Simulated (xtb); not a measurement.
C7H8O, charge +2, singlet, geometry from GFN2-xTB of the parent state (a state made from the parent by changing its charge); GFN2-xTB run with xtb.

Input for xtb:
```
$ xtb mol.xyz --gfn 2 --chrg 2 --uhf 0 --json

# file mol.xyz
16

C     -2.83485466     0.11645217     0.39917449
C     -1.35119902     0.04253937     0.19543320
C     -0.48079655     0.69822704     1.05464705
C      0.88746555     0.65034956     0.85778854
C      1.41233797    -0.06087735    -0.21302987
O      2.75310773    -0.13806513    -0.44684273
C      0.54999479    -0.72197732    -1.08106165
C     -0.81332749    -0.66596930    -0.87292005
H     -3.32025483    -0.78818912     0.04028342
H     -3.07584159     0.25269851     1.45093519
H     -3.24713136     0.96147983    -0.15374877
H     -0.87489984     1.25504510     1.89283045
H      1.55226643     1.16616706     1.53910024
H      3.22889816     0.36194627     0.22698678
H      0.96800090    -1.27300046    -1.90846528
H     -1.47362327    -1.18409113    -1.55337055
```

Output, abridged:

```
   ID    Z sym.   atoms
    1    6 C      1-5, 7, 8
    2    8 O      6
    3    1 H      9-16

           -------------------------------------------------
          |                Calculation Setup                |
           -------------------------------------------------

           -------------------------------------------------
          |                 G F N 2 - x T B                 |
           -------------------------------------------------

          ...................................................
          :                      SETUP                      :
          :.................................................:
          :  # basis functions                  40          :
          :  # atomic orbitals                  40          :
          :  # shells                           24          :
          :  # electrons                        40          :
          :  max. iterations                   250          :
          :  Hamiltonian                  GFN2-xTB          :
          :  restarted?                      false          :
          :  GBSA solvation                  false          :
          :  PC potential                    false          :
          :  electronic temp.          300.0000000     K    :
          :  accuracy                    1.0000000          :
          :  -> integral cutoff          0.2500000E+02      :
          :  -> integral neglect         0.1000000E-07      :
          :  -> SCF convergence          0.1000000E-05 Eh   :
          :  -> wf. convergence          0.1000000E-03 e    :
          :  Broyden damping             0.4000000          :
          :  net charge                          2          :
          :  unpaired electrons                  0          :
          ...................................................

 iter      E             dE          RMSdq      gap      omega  full diag
   1    -22.2592905 -0.222593E+02  0.495E+00    1.12       0.0  T
   2    -22.1783950  0.808955E-01  0.379E+00    0.44       1.0  T
   3    -22.1937886 -0.153936E-01  0.308E+00    0.64       1.0  T
   4    -22.2659292 -0.721405E-01  0.193E+00    0.43       1.0  T
   5    -22.3241517 -0.582226E-01  0.563E-01    0.41       1.0  T
   6    -22.3284081 -0.425636E-02  0.282E-01    0.37       1.0  T
   7    -22.3286031 -0.194961E-03  0.164E-01    0.38       1.0  T
   8    -22.3287683 -0.165284E-03  0.934E-02    0.39       1.0  T
   9    -22.3288868 -0.118464E-03  0.227E-02    0.39       1.1  T
  10    -22.3288902 -0.341643E-05  0.111E-02    0.39       2.3  T
  11    -22.3288911 -0.872492E-06  0.255E-03    0.39       9.8  T
  12    -22.3288912 -0.726846E-07  0.971E-04    0.39      25.7  T
  13    -22.3288912 -0.427197E-08  0.432E-04    0.39      57.9  T

   *** convergence criteria satisfied after 13 iterations ***

         :::::::::::::::::::::::::::::::::::::::::::::::::::::
         ::                     SUMMARY                     ::
         :::::::::::::::::::::::::::::::::::::::::::::::::::::
         :: total energy             -21.956387093549 Eh    ::
         :: gradient norm              0.200645595396 Eh/a0 ::
         :: HOMO-LUMO gap              0.391063302514 eV    ::
         ::.................................................::
         :: SCC energy               -22.328879428468 Eh    ::
         :: -> isotropic ES            0.365568327568 Eh    ::
         :: -> anisotropic ES         -0.037015295409 Eh    ::
         :: -> anisotropic XC          0.017243827068 Eh    ::
         :: -> dispersion             -0.009362858324 Eh    ::
         :: repulsion energy           0.372492334919 Eh    ::
         :: add. restraining           0.000000000000 Eh    ::
         :: total charge               2.000000000000 e     ::
         :::::::::::::::::::::::::::::::::::::::::::::::::::::

           -------------------------------------------------
          |                Property Printout                |
           -------------------------------------------------

    * Orbital Energies and Occupations

         #    Occupation            Energy/Eh            Energy/eV
      -------------------------------------------------------------
         1        2.0000           -1.1188759             -30.4462
       ...           ...                  ...                  ...
         8        2.0000           -0.9524978             -25.9188
         9        2.0000           -0.9414061             -25.6170
        10        2.0000           -0.9368296             -25.4924
        11        2.0000           -0.8951518             -24.3583
        12        2.0000           -0.8910737             -24.2474
        13        2.0000           -0.8896062             -24.2074
        14        2.0000           -0.8676414             -23.6097
        15        2.0000           -0.8613274             -23.4379
        16        2.0000           -0.8401722             -22.8623
        17        2.0000           -0.8348487             -22.7174
        18        2.0000           -0.8282133             -22.5368
        19        2.0000           -0.8112477             -22.0752
        20        1.9990           -0.8039549             -21.8767 (HOMO)
        21        0.0010           -0.7895836             -21.4857 (LUMO)
        22                         -0.6301925             -17.1484
        23                         -0.6267142             -17.0538
        24                         -0.4985717             -13.5668
        25                         -0.3247082              -8.8358
        26                         -0.2841302              -7.7316
        27                         -0.2351822              -6.3996
        28                         -0.2193181              -5.9679
        29                         -0.2049881              -5.5780
        30                         -0.1944683              -5.2918
        31                         -0.1596775              -4.3450
       ...                                ...                  ...
        40                          0.2570609               6.9950
      -------------------------------------------------------------
                  HL-Gap            0.0143713 Eh            0.3911 eV
             Fermi-level           -0.7967691 Eh          -21.6812 eV

     #   Z          covCN         q      C6AA      α(0)
     1   6 C        3.757    -0.139    23.221     6.870
     2   6 C        2.965     0.143    24.876     8.181
     3   6 C        2.926     0.023    27.484     8.597
     4   6 C        2.917    -0.002    28.071     8.688
     5   6 C        2.847     0.256    22.710     7.810
     6   8 O        1.659    -0.128    16.249     5.442
     7   6 C        2.918     0.021    27.535     8.605
     8   6 C        2.926     0.017    27.640     8.622
     9   1 H        0.925     0.207     1.062     1.611
    10   1 H        0.925     0.202     1.089     1.632
    11   1 H        0.924     0.291     0.736     1.341
    12   1 H        0.926     0.170     1.265     1.759
    13   1 H        0.925     0.164     1.300     1.783
    14   1 H        0.805     0.412     0.463     1.069
    15   1 H        0.926     0.190     1.150     1.677
    16   1 H        0.926     0.171     1.256     1.753

 Mol. C6AA /au·bohr⁶  :       2269.459938
 Mol. C8AA /au·bohr⁸  :      56332.934216
 Mol. α(0) /au        :         75.440091

Wiberg/Mayer (AO) data.
largest (>0.10) Wiberg bond orders for each atom

 ---------------------------------------------------------------------------
     #   Z sym  total        # sym  WBO       # sym  WBO       # sym  WBO
 ---------------------------------------------------------------------------
     1   6 C    3.888 --     2 C    1.251    10 H    0.891     9 H    0.881
                            11 H    0.702
     2   6 C    3.906 --     1 C    1.251     8 C    1.185     3 C    1.167
     3   6 C    3.948 --     4 C    1.642     2 C    1.167    12 H    0.941
     4   6 C    3.958 --     3 C    1.642     5 C    1.155    13 H    0.939
     5   6 C    3.893 --     6 O    1.417     4 C    1.155     7 C    1.141
     6   8 O    2.434 --     5 C    1.417    14 H    0.810
     7   6 C    3.939 --     8 C    1.633     5 C    1.141    15 H    0.933
     8   6 C    3.951 --     7 C    1.633     2 C    1.185    16 H    0.940
     9   1 H    0.947 --     1 C    0.881
    10   1 H    0.950 --     1 C    0.891
    11   1 H    0.881 --     1 C    0.702
    12   1 H    0.971 --     3 C    0.941
    13   1 H    0.973 --     4 C    0.939
    14   1 H    0.830 --     6 O    0.810
    15   1 H    0.963 --     7 C    0.933
    16   1 H    0.970 --     8 C    0.940
 ---------------------------------------------------------------------------

Topologies differ in total number of bonds
Writing topology from bond orders to xtbtopo.mol

molecular dipole:
                 x           y           z       tot (Debye)
 q only:       -1.308       0.486       0.484
   full:       -1.132       0.609       0.642       3.650
molecular quadrupole (traceless):
                xx          xy          yy          xz          yz          zz
 q only:       33.166       1.018     -19.419      -0.774       8.390     -13.747
  q+dip:       34.824       1.974     -20.543       0.421       9.457     -14.281
   full:       32.803       1.803     -18.542       0.683       6.784     -14.261

           -------------------------------------------------
          | TOTAL ENERGY              -21.956387093549 Eh   |
          | GRADIENT NORM               0.200645595396 Eh/α |
          | HOMO-LUMO GAP               0.391063302514 eV   |
           -------------------------------------------------

normal termination of xtb
```
